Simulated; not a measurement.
The numbers below are computed, except where a source is named.
All-electron atom: V5+ in [Ne] 3s2 3p5 3d1 (not the ground configuration). Level of theory: scalar-relativistic Kohn-Sham, SCAN, spin-unpolarised, spherical densities, finite nucleus; meta-GGA in the generalised Kohn-Sham scheme; Fermi nuclear charge, rms radius 3.6002 fm (a radial shooting solver on a logarithmic mesh with Libxc functionals).

Local quantities along the radius. ELF = 1/(1 + alpha^2) is the electron localisation function; alpha = (tau - tau_W)/tau_unif compares the Pauli kinetic energy density with that of the uniform gas. tau is taken from the large components.

```
   r/bohr * ELF (the largest magnitude, 1, reaches the edge; | marks zero)
 0.004173 |                                                      *
  0.00539 |                                                      *
 0.007019 |                                                      *
 0.009067 |                                                      *
  0.01171 |                                                      *
  0.01525 |                                                      *
   0.0197 |                                                      *
  0.02545 |                                                      *
  0.03314 |                                                      *
   0.0428 |                                                    *
  0.05529 |                                                *
    0.072 |                                *
    0.093 |                *
   0.1201 |               *
   0.1564 |                             *
   0.2021 |                                          *
    0.261 |                                              *
   0.3399 |                                     *
   0.4391 |          *
   0.5717 |          *
   0.7385 |                                      *
    0.954 |                                             *
    1.242 |                                        *
    1.605 |                   *
    2.073 | *
    2.699 *
    3.486 *
```

On this mesh the ELF has minima near r = 0.11, 0.50 bohr, which separate the shells, and maxima near 0.26 (0.85), 0.95 (0.84).

The run behind this took 0.08 s of wall time on one thread (processor not recorded).
